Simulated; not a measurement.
All-electron atom: Be in [He] 2s1 3d1 (not the ground configuration).

Calculated with a radial shooting solver on a logarithmic mesh with Libxc functionals: non-relativistic Kohn-Sham, BLYP, spin-unpolarised, spherical densities, point nucleus.

Energy parts (hartree):
part                     energy
total                 -14.37121
kinetic                14.31855
electron-nucleus      -32.33376
Hartree                 6.22294
exchange-correlation   -2.57895

Orbitals (lengths in bohr, moments of r in powers of bohr; r(max) is where P^2 peaks):
orbital  occ.  eigenvalue (hartree)   <r^2>   <r^4>  r(max)   <1/r>
1s          2              -4.22321  0.2405  0.1560  0.2655   3.669
2s          1              -0.38383   6.315   71.90   1.871  0.6219
3d          1              -0.02060   115.0   23290   8.372  0.1227

The highest occupied level is 3d at -0.561 eV. Virial ratio -V/T = 2.00368. The electron density at the nucleus is 35.58 e/bohr^3. The density falls to 0.001 e/bohr^3 at r = 3.60 bohr. Summed over all electrons, <r^2> = 121.8 bohr^2, which gives a Langevin (diamagnetic) susceptibility term of -96.5 x 10^-6 cm^3/mol.

Timing: the calculation behind this needed 0.06 s of wall time on one thread (processor not recorded).
